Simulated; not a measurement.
The numbers below are computed, except where a source is named.
Numerical settings for the hassium ion Hs+, [Rn] 5f14 6d5 7s2. Level of theory: Dirac Kohn-Sham, PBE, spin-unpolarised, spherical densities, point nucleus; open shells fill j = l - 1/2 first (a radial shooting solver on a logarithmic mesh with Libxc functionals). The defaults (mesh step 0.008 in ln r, mesh end at 40 bohr or more with all orbitals vanishing there, Anderson mixing 0.5 over 9 steps, residual threshold near 1e-9 with the energy settled to 1e-9 hartree or 1e-11 of itself, here a cap of 93 iterations) give E = -42964.687 hartree and 6d5/2 at -12.839 eV in 15 iterations. Run on one thread of a shared host, so times are rough (Arm Neoverse V2): 0.22 s of CPU time, 0.22 s wall, 15 iterations on 2686 mesh points. Changes against that run (0 stands for a change within the tolerance of the run):

setting,iterations,converged,E (mhartree),e(6d5/2) (meV),CPU (s)
mesh step in ln r 0.12,4,no,diverged,-,0.01
mesh step in ln r 0.2,4,no,diverged,-,0.01
mesh step in ln r 0.005,15,yes,0,0,0.34
mesh end (bohr) 8,15,yes,+0.33,+16.7,0.21
mesh end (bohr) 400,15,yes,0,0,0.22
residual threshold 1e-13,24,yes,0,0,0.28
residual threshold 0.001,9,yes,0,+0.163,0.16
mixing 0.05,31,yes,0,0,0.41
"linear mixing, mixing 0.8",93,no,+177,-2.05e+03,2
"linear mixing, mixing 0.05",93,no,+0.12,-35,1.2
mixing history 20,18,yes,0,0,0.25
iteration cap 3,3,no,+77,-172,0.07

No run marked as converged misses the energy by more than 1 mhartree. A mesh that ends early acts as a hard wall.
